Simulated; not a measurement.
Values are calculated unless marked as measured or tabulated.
The mercury ion Hg2+, configuration [Kr] 4d10 4f14 5s2 5p5.5 5d10 6s0.5 (fractional occupations, a model configuration).

Level of theory: scalar-relativistic Kohn-Sham, BLYP, spin-polarised, spherical densities, finite nucleus; open shells are filled with parallel spins first (spin-orbit coupling, left out, can overturn this in heavy ions); Fermi nuclear charge, rms radius 5.4648 fm (a radial shooting solver on a logarithmic mesh with Libxc functionals).

Energy parts (eV):
part                       energy
total                  -533799.08
kinetic                 598872.04
electron-nucleus      -1327752.54
Hartree                 205164.52
exchange-correlation    -10083.11

Orbitals (lengths in bohr, moments of r in powers of bohr; <r^-3> diverges for s and p1/2; r(90%) holds 90 % of the orbital's charge):
1s up: occ. 1; eigenvalue (eV) -83166.80; r(90%) 0.0304
1s down: occ. 1; eigenvalue (eV) -83166.71; r(90%) 0.0304
2s up: occ. 1; eigenvalue (eV) -14759.74; r(90%) 0.109
2s down: occ. 1; eigenvalue (eV) -14759.69; r(90%) 0.109
2p up: occ. 3; eigenvalue (eV) -12735.93; <r^-3> 26790; r(90%) 0.103
2p down: occ. 3; eigenvalue (eV) -12735.86; <r^-3> 26790; r(90%) 0.103
3s up: occ. 1; eigenvalue (eV) -3519.575; r(90%) 0.265
3s down: occ. 1; eigenvalue (eV) -3519.522; r(90%) 0.265
3p up: occ. 3; eigenvalue (eV) -2934.552; <r^-3> 6156; r(90%) 0.272
3p down: occ. 3; eigenvalue (eV) -2934.492; <r^-3> 6156; r(90%) 0.272
3d up: occ. 5; eigenvalue (eV) -2317.640; <r^-3> 759.2; r(90%) 0.256
3d down: occ. 5; eigenvalue (eV) -2317.581; <r^-3> 759.2; r(90%) 0.256
4s up: occ. 1; eigenvalue (eV) -791.1340; r(90%) 0.572
4s down: occ. 1; eigenvalue (eV) -791.0347; r(90%) 0.572
4p up: occ. 3; eigenvalue (eV) -599.2422; <r^-3> 1493; r(90%) 0.617
4p down: occ. 3; eigenvalue (eV) -599.1386; <r^-3> 1493; r(90%) 0.617
4d up: occ. 5; eigenvalue (eV) -371.2068; <r^-3> 161.5; r(90%) 0.669
4d down: occ. 5; eigenvalue (eV) -371.0863; <r^-3> 161.6; r(90%) 0.669
5s up: occ. 1; eigenvalue (eV) -140.3731; r(90%) 1.28
5s down: occ. 1; eigenvalue (eV) -139.8658; r(90%) 1.28
4f up: occ. 7; eigenvalue (eV) -118.3820; <r^-3> 31.74; r(90%) 0.771
4f down: occ. 7; eigenvalue (eV) -118.2228; <r^-3> 31.76; r(90%) 0.771
5p up: occ. 3; eigenvalue (eV) -88.4911; <r^-3> 263.2; r(90%) 1.50
5p down: occ. 2.5; eigenvalue (eV) -87.9824; <r^-3> 263.1; r(90%) 1.50
5d up: occ. 5; eigenvalue (eV) -30.7603; <r^-3> 16.82; r(90%) 2.17
5d down: occ. 5; eigenvalue (eV) -30.2865; <r^-3> 16.78; r(90%) 2.17
6s up: occ. 0.5; eigenvalue (eV) -24.4828; r(90%) 3.39
6s down: occ. 0; eigenvalue (eV) -24.0617; r(90%) 3.42
6p up: occ. 0; eigenvalue (eV) -15.7314; <r^-3> 25.16; r(90%) 4.34
6p down: occ. 0; eigenvalue (eV) -15.4124; <r^-3> 24.46; r(90%) 4.39

The highest occupied level is 6s up at -24.483 eV. The density falls to 0.001 e/bohr^3 at r = 3.57 bohr. The electron density at the nucleus is 2.501e+06 e/bohr^3 (large components only). Summed over all electrons, <r^2> = 43.59 bohr^2, which gives a Langevin (diamagnetic) susceptibility term of -34.5 x 10^-6 cm^3/mol. Spin moment in Bohr magnetons: 1.

Run time: the calculation behind this needed 0.42 s (wall time) on one thread (processor not recorded).
